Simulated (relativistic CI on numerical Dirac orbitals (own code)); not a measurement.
**Energy levels of No⁴⁺**

These numbers are calculated, not measured: Dirac-Coulomb-Breit CI, orbitals from a KLI potential per configuration, QED by a radiative potential, valence Slater integrals scaled by 0.85, P86 correlation energy added to each configuration (own radial code, finite nucleus).

Configurations in the expansion (outside the closed core [Xe] 4f14 5d10): 5f12.6s2.6p6, 5f11.6s2.6p6.6d, 5f11.6s2.6p6.7s, 5f13.6s2.6p5, 5f12.6s2.6p5.6d, 5f11.6s2.6p6.5g, 5f11.6s2.6p6.7p, 5f12.6s2.6p5.7s, 5f11.6s2.6p6.8s, 5f11.6s2.6p6.7d, 5f11.6s2.6p6.6f, 5f11.6s2.6p6.9s, 5f11.6s2.6p6.8d, 5f11.6s2.6p6.6g, 5f11.6s2.6p6.9d, 5f13.6s.6p6, 5f12.6s2.6p5.8s, 5f12.6s2.6p5.7d, 5f12.6s2.6p5.9s, 5f14.6p6, 5f14.6p5.6d. Double excitations out of closed p, d and f shells are left out; levels of such configurations are missing from the list, as are those of other unlisted configurations, and high levels can miss mixing partners.

The lowest level is 5f12.6s2.6p6 3H_6, with 97 % of that term; Hund's rules for 5f12.6s2.6p6 give 3H with J = 6, in agreement.

```
No.    Configuration  Term   J  E (cm⁻¹)    %  Next component (%)        jj configuration (%)
  1     5f12.6s2.6p6    3H   6       0.0   97                3 1I                5f7/2^6 (95)
  2     5f12.6s2.6p6    3F   4    3485.1   59               35 1G                5f7/2^6 (99)
  3     5f12.6s2.6p6    1D   2   14964.7   49               36 3F                5f7/2^6 (89)
  4     5f12.6s2.6p6    3H   5   17324.8  100                           5f5/2^5 5f7/2^7 (100)
  5     5f12.6s2.6p6    3F   4   21178.9   35               33 3H        5f5/2^5 5f7/2^7 (98)
  6     5f12.6s2.6p6    3F   3   22282.7  100                           5f5/2^5 5f7/2^7 (100)
  7     5f12.6s2.6p6    3P   2   33513.5   55               43 3F        5f5/2^5 5f7/2^7 (75)
  8     5f12.6s2.6p6    3P   0   34101.6   78               22 1S                5f7/2^6 (87)
  9     5f12.6s2.6p6    3H   4   37948.0   62               32 1G        5f5/2^4 5f7/2^8 (98)
 10     5f12.6s2.6p6    1I   6   38293.6   97                3 3H        5f5/2^5 5f7/2^7 (95)
 11     5f12.6s2.6p6    3P   1   41472.8  100                           5f5/2^5 5f7/2^7 (100)
 12     5f12.6s2.6p6    1D   2   50550.2   48               30 3P        5f5/2^4 5f7/2^8 (84)
 13     5f12.6s2.6p6    1S   0   80560.3   78               22 3P        5f5/2^4 5f7/2^8 (87)
 14  5f11.6s2.6p6.6d   5G°   6  115188.1   62              16 3H°          5f7/2^5 6d3/2 (89)
 15  5f11.6s2.6p6.6d   5H°   7  117287.4   61              17 3I°          5f7/2^5 6d3/2 (81)
 16  5f11.6s2.6p6.6d   3L°   9  119320.4   47              26 5L°          5f7/2^5 6d3/2 (90)
 17  5f11.6s2.6p6.6d   5I°   8  120874.8   35              28 3K°          5f7/2^5 6d3/2 (85)
 18  5f11.6s2.6p6.6d   3F°   4  124164.8   29              22 5D°          5f7/2^5 6d3/2 (93)
 19  5f11.6s2.6p6.6d   5G°   5  126232.6   29              21 3H°          5f7/2^5 6d3/2 (62)
 20  5f11.6s2.6p6.6d   5L°  10  126973.5   87              12 3M°          5f7/2^5 6d5/2 (90)
 21     5f13.6s2.6p5    1F   3  127586.2   54               33 3D        5f7/2^7 6p3/2^3 (98)
 22  5f11.6s2.6p6.6d   3F°   3  127597.4   26              22 3D°          5f7/2^5 6d3/2 (84)
 23  5f11.6s2.6p6.6d   3H°   6  127817.8   24              20 5G°          5f7/2^5 6d3/2 (65)
 24  5f11.6s2.6p6.6d   3G°   5  128049.0   27              26 3H°          5f7/2^5 6d3/2 (73)
 25     5f13.6s2.6p5    3F   4  128176.1   78               12 3G        5f7/2^7 6p3/2^3 (95)
 26     5f13.6s2.6p5    3G   5  128800.6  100                           5f7/2^7 6p3/2^3 (100)
 27  5f11.6s2.6p6.6d   5K°   9  129175.0   70              26 3L°          5f7/2^5 6d5/2 (88)
 28  5f11.6s2.6p6.6d   3F°   2  129523.6   35              25 3D°          5f7/2^5 6d3/2 (91)
 29  5f11.6s2.6p6.6d   3H°   6  130330.7   22              21 5H°          5f7/2^5 6d3/2 (58)
 30  5f11.6s2.6p6.6d   3I°   7  130574.1   31              23 5H°          5f7/2^5 6d5/2 (56)
 31  5f11.6s2.6p6.6d   5I°   8  131000.2   47              34 3K°          5f7/2^5 6d5/2 (83)
 32  5f11.6s2.6p6.6d   5G°   5  131473.9   27              20 3G°          5f7/2^5 6d3/2 (35)
 33  5f11.6s2.6p6.6d   3G°   4  131492.7   28              26 3F°          5f7/2^5 6d3/2 (79)
 34  5f11.6s2.6p6.6d   3I°   7  132806.2   21              15 3K°          5f7/2^5 6d3/2 (55)
 35  5f11.6s2.6p6.6d   3D°   1  133325.3   30              24 5D°          5f7/2^5 6d3/2 (89)
 36  5f11.6s2.6p6.6d   5I°   6  133836.8   19              16 3H°  5f5/2^5 5f7/2^6 6d3/2 (42)
 37  5f11.6s2.6p6.6d   3F°   3  134520.4   21              20 3G°          5f7/2^5 6d3/2 (87)
 38  5f11.6s2.6p6.6d   3P°   0  135251.3   50              42 5D°          5f7/2^5 6d3/2 (73)
 39  5f11.6s2.6p6.6d   3G°   5  135339.8   59              14 5H°  5f5/2^5 5f7/2^6 6d3/2 (49)
 40  5f11.6s2.6p6.6d   5L°   8  136176.9   48              23 3L°  5f5/2^5 5f7/2^6 6d3/2 (89)
 41  5f11.6s2.6p6.6d   3H°   6  137263.0   44              18 5G°          5f7/2^5 6d5/2 (69)
 42  5f11.6s2.6p6.6d   3D°   2  137885.2   33              22 3P°          5f7/2^5 6d3/2 (63)
 43  5f11.6s2.6p6.6d   3I°   7  137982.7   40              35 5H°          5f7/2^5 6d5/2 (88)
 44  5f11.6s2.6p6.6d   5G°   4  138204.9   28              22 3F°          5f7/2^5 6d5/2 (34)
 45  5f11.6s2.6p6.6d   3I°   7  138577.1   43              32 5K°  5f5/2^5 5f7/2^6 6d3/2 (76)
```

Energies count from the lowest computed level; ° marks odd parity. Filled j subshells are mostly left out of the jj labels.

The mean weight of the leading LS term, summed over parents, in these 45 levels is 51 %, and that of the leading jj configuration (from the same eigenvectors) 80 %, so jj coupling describes them better and the LS labels are nominal.

At this charge configurations can still be misplaced by up to about 7 % of their energy. Levels and lines within the n = 5 or 6 shells can be off by up to 10 % or somewhat more, and those that change n by about 2 %, since core polarisation is missing. Levels that differ in their count of f electrons can be misplaced by several ten thousand cm⁻¹, since the correlation energy of f electrons is missing or only estimated; rates across such gaps can be off by orders of magnitude.

LS names give the leading component of a level, which can be under half, so a name can repeat, a term be missing and a line seem to break the LS rules.

The calculation behind this took 8.2 s (wall time) on one thread of Arm Neoverse V1. The host was shared with other jobs.
